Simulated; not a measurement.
All-electron atom: Fr II in [Rn]. Calculated with a radial shooting solver on a logarithmic mesh with Libxc functionals: Dirac Kohn-Sham, PBEsol, spin-unpolarised, spherical densities, finite nucleus; Fermi nuclear charge, rms radius 5.6951 fm.

Radial electron density D(r) = 4 pi r^2 rho(r):

```
   r/bohr * D(r) (the largest magnitude, 162, reaches the edge; | marks zero)
0.0005753 |  *
0.0007797 |   *
 0.001048 |     *
 0.001421 |        *
  0.00191 |             *
 0.002589 |                  *
 0.003508 |                         *
 0.004717 |                                 *
 0.006393 |                                       *
 0.008595 |                                           *
  0.01165 |                                           *
  0.01566 |                                        *
  0.02123 |                                       *
  0.02877 |                                            *
  0.03867 |                                                     *
  0.05241 |                                                      *
  0.07047 |                                              *
  0.09551 |                                               *
   0.1294 |                                                     *
    0.174 |                                         *
   0.2358 |                               *
   0.3171 |                                     *
   0.4297 |                          *
   0.5824 |             *
    0.783 |         *
    1.061 |     *
    1.427 |  *
    1.934 | *
      2.6 |*
    3.523 *
    4.775 *
     6.42 *
```

D(r) has 4 maxima, at r = 0.00977, 0.0457, 0.126, 0.320 bohr, and minima at 0.0196, 0.0807, 0.228 bohr, inside which lie 2.05, 10.97, 30.17 electrons.

The calculation behind this took 0.22 s on one thread (processor not recorded).
